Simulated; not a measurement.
All-electron atom: Ds in [Rn] 5f14 6d9 7s1 (a chosen configuration; the ground configuration is not known).

All-electron calculation, Dirac Kohn-Sham, BLYP, spin-unpolarised, spherical densities, finite nucleus; open shells fill j = l - 1/2 first; Fermi nuclear charge, rms radius 6.05 fm (estimated from 0.836 A^(1/3) + 0.57 fm). Program: a radial shooting solver on a logarithmic mesh with Libxc functionals.

Energy parts (eV):
total: -1226244.94
kinetic: 1715193.99
electron-nucleus: -3363510.25
Hartree: 440557.08
exchange-correlation: -18485.76

Orbitals (lengths in bohr, moments of r in powers of bohr; <r^-3> diverges for s and p1/2; r(90%) holds 90 % of the orbital's charge):
| orbital | occ. | eigenvalue (eV) | <r^-3> | r(90%) |
|---|---|---|---|---|
| 1s1/2 | 2 | -182203.8 | - | 0.0193 |
| 2s1/2 | 2 | -36681.90 | - | 0.0673 |
| 2p1/2 | 2 | -35725.89 | - | 0.0569 |
| 2p3/2 | 4 | -25939.47 | 69100 | 0.0743 |
| 3s1/2 | 2 | -9768.307 | - | 0.164 |
| 3p1/2 | 2 | -9298.620 | - | 0.156 |
| 3p3/2 | 4 | -6943.160 | 18610 | 0.188 |
| 3d3/2 | 4 | -6201.405 | 3369 | 0.166 |
| 3d5/2 | 6 | -5789.466 | 2277 | 0.175 |
| 4s1/2 | 2 | -2752.541 | - | 0.340 |
| 4p1/2 | 2 | -2523.389 | - | 0.338 |
| 4p3/2 | 4 | -1857.614 | 5406 | 0.397 |
| 4d3/2 | 4 | -1499.091 | 953.8 | 0.394 |
| 4d5/2 | 6 | -1389.436 | 621.9 | 0.409 |
| 4f5/2 | 6 | -918.2826 | 168.1 | 0.393 |
| 4f7/2 | 8 | -886.2795 | 152.8 | 0.400 |
| 5s1/2 | 2 | -693.9411 | - | 0.663 |
| 5p1/2 | 2 | -592.5767 | - | 0.680 |
| 5p3/2 | 4 | -404.9953 | 1515 | 0.799 |
| 5d3/2 | 4 | -256.9250 | 239.3 | 0.865 |
| 5d5/2 | 6 | -230.0883 | 152.6 | 0.903 |
| 5f5/2 | 6 | -57.5269 | 29.23 | 1.13 |
| 5f7/2 | 8 | -52.1692 | 26.00 | 1.16 |
| 6s1/2 | 2 | -116.7919 | - | 1.38 |
| 6p1/2 | 2 | -81.5745 | - | 1.50 |
| 6p3/2 | 4 | -45.0711 | 271.5 | 1.87 |
| 6d3/2 | 4 | -7.0915 | 22.91 | 2.85 |
| 6d5/2 | 5 | -4.6993 | 12.79 | 3.22 |
| 7s1/2 | 1 | -7.9094 | - | 3.96 |
| 7p1/2 | 0 | -2.2904 | - | 5.79 |

The highest occupied level is 6d5/2 at -4.699 eV. The density falls to 0.001 e/bohr^3 at r = 4.48 bohr. The electron density at the nucleus is 2.918e+07 e/bohr^3. Summed over all electrons, <r^2> = 80.57 bohr^2, which gives a Langevin (diamagnetic) susceptibility term of -63.8 x 10^-6 cm^3/mol.

The run behind this took 0.2 s on one thread (processor not recorded).
